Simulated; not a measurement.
All-electron atom: O3+ in [He] 2s1 2p1 3p1 (not the ground configuration). Method: scalar-relativistic Kohn-Sham, exchange-only LDA, spin-unpolarised, spherical densities, finite nucleus; Fermi nuclear charge, rms radius 2.6991 fm; computed with a radial shooting solver on a logarithmic mesh with Libxc functionals.

Normalised radial functions P(r) = r R(r), r in bohr:

r,1s,2s,3p
0.009901,0.3948,0.1123,0.0010
0.01249,0.4876,0.1386,0.0015
0.01575,0.5988,0.1701,0.0024
0.0197,0.7257,0.2059,0.0036
0.02484,0.8781,0.2488,0.0056
0.03108,1.0451,0.2954,0.0086
0.0392,1.2353,0.3477,0.0132
0.04943,1.4362,0.4014,0.0202
0.06185,1.6287,0.4501,0.0301
0.07799,1.8089,0.4902,0.0450
0.09836,1.9455,0.5094,0.0662
0.1231,2.0096,0.4955,0.0945
0.1552,1.9794,0.4328,0.1333
0.1957,1.8333,0.3068,0.1827
0.2448,1.5836,0.1172,0.2392
0.3088,1.2397,-0.1453,0.3018
0.3863,0.8757,-0.4403,0.3563
0.4872,0.5295,-0.7431,0.3892
0.6144,0.2672,-0.9778,0.3743
0.7686,0.1114,-1.0775,0.2903
0.9694,0.0341,-1.0130,0.1167
1.222,0.0073,-0.7992,-0.1323
1.529,0.0011,-0.5266,-0.3961
1.929,0.0001,-0.2723,-0.6124
2.432,0.0000,-0.1065,-0.6888
3.043,0.0000,-0.0310,-0.5994
3.838,0.0000,-0.0057,-0.3937
4.801,0.0000,-0.0007,-0.1931
6.055,0.0000,0.0000,-0.0634
7.636,0.0000,0.0000,-0.0131

1s: eigenvalue -597.96 eV, 0 radial nodes, <r> = 0.200 bohr, 90 % of the charge inside 0.358 bohr. 2s: eigenvalue -87.795 eV, 1 radial node at r = 0.273 bohr, <r> = 0.951 bohr, 90 % of the charge inside 1.47 bohr. 3p: eigenvalue -24.441 eV, 1 radial node at r = 1.09 bohr, <r> = 2.61 bohr, 90 % of the charge inside 3.86 bohr.

The run behind this took 0.04 s of wall time on one thread (processor not recorded).
